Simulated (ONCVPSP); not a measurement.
## titanium: excitation energies, all-electron against ONCV

| Property | Result |
| --- | --- |
| Element | titanium (Ti) |
| Generator | ONCVPSP 4.0.1 |
| Type | optimised norm-conserving Vanderbilt (ONCV) |
| Functional | PBE |
| Relativity | scalar-relativistic |
| Frozen core | [Ne] 3s2 |
| Valence charge | 10 |
| Reference configuration | 3p6 3d2 4s2 |
| Partial waves | 4s: rc 2.30 bohr, ncon 4, nbas 8, qcut 3.4 1/bohr, 2 projectors, debl 2.6 Ha; 3p: rc 1.55 bohr, ncon 4, nbas 8, qcut 11.2 1/bohr, 2 projectors, debl 4 Ha; 3d: rc 1.35 bohr, ncon 3, nbas 8, qcut 9.9 1/bohr, 2 projectors, debl 2.4 Ha |
| Local potential | polynomial inside 1.10 bohr (lpopt 4, dvloc0 -1 Ha) |
| Core correction | Teter function, fcfact 4.75, rcfact 1.7 |

Energies are relative to the spin-unpolarised reference configuration 3p6 3d2 4s2; without spin polarisation the order of configurations can differ from experiment. Not all tests gave a result: 1 of 4 tests not solved or not reliable.

```json
{"valence configuration": "3p6 3d2 4s1", "charge": "+1", "ΔE all-electron (eV)": "7.347", "error AE − PS (meV)": "-3.3"}
{"valence configuration": "3p6 3d2 4s0", "charge": "+2", "ΔE all-electron (eV)": "20.919", "error AE − PS (meV)": "+0.4"}
{"valence configuration": "3p6 3d2.5 4s1.5", "charge": "0", "ΔE all-electron (eV)": "0.353", "error AE − PS (meV)": "-15"}
```

Levels in the configuration 3p6 3d2 4s1:

```json
{"level": "3p", "all-electron (eV)": "-46.152", "pseudo (eV)": "-46.080"}
{"level": "3d", "all-electron (eV)": "-11.368", "pseudo (eV)": "-11.326"}
{"level": "4s", "all-electron (eV)": "-10.351", "pseudo (eV)": "-10.355"}
```

Note: ghosts flagged at negative energy: s at -41.2 eV; no localised positive-energy state flagged. A true bound ghost makes a file unfit for plane-wave use.

Timing: the ONCVPSP run behind this took 3.3 s of wall time on one thread (processor not recorded).
